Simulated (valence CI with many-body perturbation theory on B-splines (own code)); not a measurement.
Values are calculated unless marked as measured or tabulated.
## Hyperfine factors and g values of Fl XXXIII

Method: configuration interaction combined with many-body perturbation theory (CI+MBPT): four valence electrons over a frozen Dirac-Fock core [Xe] 4f14 5d10, a basis of 7 s, 7 p, 7 d, 7 f, 4 g, 2 h functions for each j, with the one-electron correlation potential Σ1, the two-electron term Σ2, the three-electron term Σ3, Breit, model QED; selected CI, second order for the rest, scaled by the run's own slope (own B-spline code, finite nucleus).

The last digits are not significant, and no measured levels were compared; by estimate large intervals hold to a few tenths of a per cent, small ones and those within an open d or f shell to about a per cent. The start configuration was taken from a lighter ion of the sequence.

A/g_I is the dipole constant over the nuclear g factor μ/I (μ in nuclear magnetons, uniformly magnetised nucleus), B/Q the quadrupole constant per barn. Both hold the static response of the core; the bare values leave it out. Large factors of s and p1/2 electrons are usually good to 5 to 10 %; those of open d and f shells near neutrality can be off by tens of per cent, and small factors of p3/2, d and f electrons come from cancelling terms and can be off by a factor of two or in sign, in half-filled shells by more. B is blank for J = 1/2, where it vanishes, and for nearly pure S terms. Energies count from the lowest level. Levels with J = 0 are left out.

Levels are named by their leading jj configuration (3d3/2^4 stands for four electrons in 3d with j = 3/2), which in mixed levels can hold well under half, so a name can repeat and another be missing. Letters in brackets count levels of one name in rising energy.

```
                    Level  E (eV)      g  A/g_I (MHz)  A/g_I bare  B/Q (MHz/b)  B/Q bare
            (5f5/2^4) J=4   0.000  0.769         7810        6650        -6230     -4710
            (5f5/2^4) J=2   2.623  0.855         6630        6740         5430      4200
  (5f5/2^3 5f7/2) J=5 [a]   7.883  0.943         5000        5200        -4350     -3360
  (5f5/2^3 5f7/2) J=4 [a]   9.496  0.958         4740        5510        -6170     -4500
  (5f5/2^3 5f7/2) J=1 [a]   9.953  0.252        16400       12400         1290       917
  (5f5/2^3 5f7/2) J=6 [a]  10.404  0.973         4500        5170         -192      -324
  (5f5/2^3 5f7/2) J=3 [a]  10.848  0.962         4740        5560        -5560     -4060
  (5f5/2^3 5f7/2) J=2 [a]  10.951  0.774         7850        7060        -2890     -1990
      (5f5/2^3 5f7/2) J=7  10.957  0.988         4230        5120         4520      3010
  (5f5/2^3 5f7/2) J=3 [b]  11.247  1.064         3150        4290         6510      4830
      (5f5/2^3 5f7/2) J=8  11.332  0.999         4070        5090         9460      6410
  (5f5/2^3 5f7/2) J=2 [b]  12.051  1.325        -1190        2350        -2240     -2050
         (5f5/2^3 6s) J=4  12.981  0.680      -233000     -222000         1060       885
  (5f5/2^3 5f7/2) J=5 [b]  13.127  1.058         3080        4440         1370       425
  (5f5/2^3 5f7/2) J=4 [b]  14.543  1.123         2050        3870         9440      6640
         (5f5/2^3 6s) J=5  14.612  0.950       229000      219000          742       630
  (5f5/2^3 5f7/2) J=1 [b]  15.613  1.496        -3900        -498         2440      1710
  (5f5/2^3 5f7/2) J=4 [c]  16.729  1.102         2380        4080         1440       779
         (5f5/2^3 6s) J=1  16.861  0.419      -588000     -561000         -159      -138
  (5f5/2^3 5f7/2) J=6 [b]  17.196  1.049         3280        4530         6420      4340
     (5f5/2^3 6s) J=2 [a]  17.536  1.157       564000      538000          959       692
(5f5/2^2 5f7/2^2) J=6 [a]  17.544  1.018         3780        4560          801       403
  (5f5/2^3 5f7/2) J=5 [c]  18.100  1.133         1900        4120        13700      9820
  (5f5/2^3 5f7/2) J=2 [c]  18.177  1.285         -560        2000         6190      4480
  (5f5/2^3 5f7/2) J=3 [c]  18.213  1.162         1360        3370         1170       600
(5f5/2^2 5f7/2^2) J=7 [a]  18.805  1.050         3250        4370         1040       507
     (5f5/2^3 6s) J=2 [b]  19.020  0.567      -370000     -354000        -1070      -821
(5f5/2^2 5f7/2^2) J=8 [a]  19.523  1.066         2990        4370         4890      3070
(5f5/2^2 5f7/2^2) J=4 [a]  19.619  1.003         4020        5020        -6060     -4270
(5f5/2^2 5f7/2^2) J=5 [a]  19.910  1.072         2940        3960        -1480     -1350
         (5f5/2^3 6s) J=3  20.016  1.045       379000      362000          775       616
(5f5/2^2 5f7/2^2) J=2 [a]  20.026  0.972         4570        5130         1740      1080
(5f5/2^2 5f7/2^2) J=3 [a]  20.228  0.958         4820        5220        -4650     -3390
(5f5/2^2 5f7/2^2) J=1 [a]  20.765  1.016         3670        4870         -776      -648
(5f5/2^2 5f7/2^2) J=2 [b]  20.981  1.294         -674        1820          256       168
    (5f5/2^2 5f7/2^2) J=9  21.376  1.035         3500        4560        13600      9740
(5f5/2^2 5f7/2^2) J=4 [b]  21.486  1.202          820        2720         2110      1170
(5f5/2^2 5f7/2^2) J=8 [b]  21.594  1.013         3860        4720         7070      5270
```

The calculation behind this took 2.9 min of wall time on one thread of Intel Xeon at 2.3 GHz. The host was shared with other jobs.
